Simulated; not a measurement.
The numbers below are computed, except where a source is named.
All-electron atom: Np1.25+ in [Rn] 5f(up 2, down 2) 6d(up 0.5, down 0.5) 7s(up 0.5, down 0.25) (fractional occupations, a model configuration).

Code: a radial shooting solver on a logarithmic mesh with Libxc functionals. Model: scalar-relativistic Kohn-Sham, r2SCAN, spin-polarised, spherical densities, finite nucleus; meta-GGA in the generalised Kohn-Sham scheme; Fermi nuclear charge, rms radius 5.7436 fm.

Energy parts (hartree):
| part | energy |
|---|---|
| total | -28751.3264 |
| kinetic | 33922.4858 |
| electron-nucleus | -72846.9504 |
| Hartree | 10654.2320 |
| exchange-correlation | -481.0937 |

Orbitals (lengths in bohr, moments of r in powers of bohr; <r^-3> diverges for s and p1/2):
| orbital | occ. | eigenvalue (hartree) | <1/r> | <r^-3> | <r> | <r^4> |
|---|---|---|---|---|---|---|
| 1s up | 1 | -4379.284 | 125.0 | - | 0.01344 | 1.852e-07 |
| 1s down | 1 | -4379.284 | 125.0 | - | 0.01344 | 1.852e-07 |
| 2s up | 1 | -823.8886 | 29.49 | - | 0.05639 | 0.00002521 |
| 2s down | 1 | -823.8886 | 29.49 | - | 0.05639 | 0.00002521 |
| 2p up | 3 | -682.2851 | 24.49 | 49760 | 0.05269 | 0.00002319 |
| 2p down | 3 | -682.2851 | 24.49 | 49760 | 0.05269 | 0.00002319 |
| 3s up | 1 | -209.5804 | 10.87 | - | 0.1454 | 0.0008867 |
| 3s down | 1 | -209.5803 | 10.87 | - | 0.1454 | 0.0008867 |
| 3p up | 3 | -170.2329 | 9.467 | 12150 | 0.1499 | 0.001067 |
| 3p down | 3 | -170.2329 | 9.467 | 12150 | 0.1499 | 0.001067 |
| 3d up | 5 | -136.4837 | 8.762 | 1333 | 0.1365 | 0.0008267 |
| 3d down | 5 | -136.4837 | 8.762 | 1333 | 0.1365 | 0.0008267 |
| 4s up | 1 | -54.33044 | 4.742 | - | 0.3146 | 0.01780 |
| 4s down | 1 | -54.33033 | 4.742 | - | 0.3146 | 0.01780 |
| 4p up | 3 | -41.43604 | 4.168 | 3211 | 0.3390 | 0.02479 |
| 4p down | 3 | -41.43592 | 4.168 | 3211 | 0.3390 | 0.02479 |
| 4d up | 5 | -28.55640 | 3.762 | 322.2 | 0.3518 | 0.03116 |
| 4d down | 5 | -28.55627 | 3.762 | 322.2 | 0.3518 | 0.03116 |
| 4f up | 7 | -14.99954 | 3.417 | 72.16 | 0.3475 | 0.03547 |
| 4f down | 7 | -14.99942 | 3.417 | 72.16 | 0.3475 | 0.03547 |
| 5s up | 1 | -12.42720 | 2.136 | - | 0.6548 | 0.3211 |
| 5s down | 1 | -12.42709 | 2.136 | - | 0.6548 | 0.3211 |
| 5p up | 3 | -8.42989 | 1.845 | 760.1 | 0.7362 | 0.5277 |
| 5p down | 3 | -8.42977 | 1.845 | 760.1 | 0.7362 | 0.5276 |
| 5d up | 5 | -4.21061 | 1.536 | 62.89 | 0.8619 | 1.079 |
| 5d down | 5 | -4.21032 | 1.536 | 62.90 | 0.8619 | 1.079 |
| 6s up | 1 | -2.16566 | 0.9130 | - | 1.445 | 7.812 |
| 6s down | 1 | -2.16550 | 0.9128 | - | 1.445 | 7.805 |
| 6p up | 3 | -1.20054 | 0.7269 | 122.5 | 1.776 | 18.79 |
| 6p down | 3 | -1.20006 | 0.7278 | 122.8 | 1.772 | 18.54 |
| 5f up | 2 | -0.43670 | 0.9653 | 6.261 | 1.395 | 13.42 |
| 5f down | 2 | -0.43567 | 0.9665 | 6.276 | 1.391 | 13.15 |
| 7s up | 0.5 | -0.39381 | 0.3406 | - | 3.679 | 331.1 |
| 7s down | 0.25 | -0.37976 | 0.3401 | - | 3.694 | 340.1 |
| 6d up | 0.5 | -0.34327 | 0.4474 | 4.788 | 2.856 | 154.3 |
| 6d down | 0.5 | -0.33693 | 0.4504 | 4.886 | 2.842 | 152.7 |

The highest occupied level is 6d down at -9.168 eV. The density falls to 0.001 e/bohr^3 at r = 4.60 bohr. Spin moment in Bohr magnetons: 0.25.

The run behind this took 0.32 s of wall time on one thread (processor not recorded).
